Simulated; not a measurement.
All-electron atom: Pr3+ in [Kr] 4d10 4f2 5s2 5p5.75 5d0.25 (fractional occupations, a model configuration). Calculated with a radial shooting solver on a logarithmic mesh with Libxc functionals: scalar-relativistic Kohn-Sham, r2SCAN, spin-polarised, spherical densities, finite nucleus; open shells are filled with parallel spins first (spin-orbit coupling, left out, can overturn this in heavy ions); meta-GGA in the generalised Kohn-Sham scheme; Fermi nuclear charge, rms radius 4.8919 fm.

X-ray form factor f0, the Fourier transform of the density (f0(0) = 56):

sin(theta)/lambda (1/angstrom),f0 (electrons)
0.05,55.306
0.1,53.372
0.15,50.574
0.2,47.362
0.25,44.114
0.3,41.073
0.4,35.910
0.5,31.797
0.6,28.356
0.8,22.907
1,19.189
1.25,16.223
1.5,14.016
2,10.147

Timing: the calculation behind this took 0.28 s of wall time on one thread (processor not recorded).
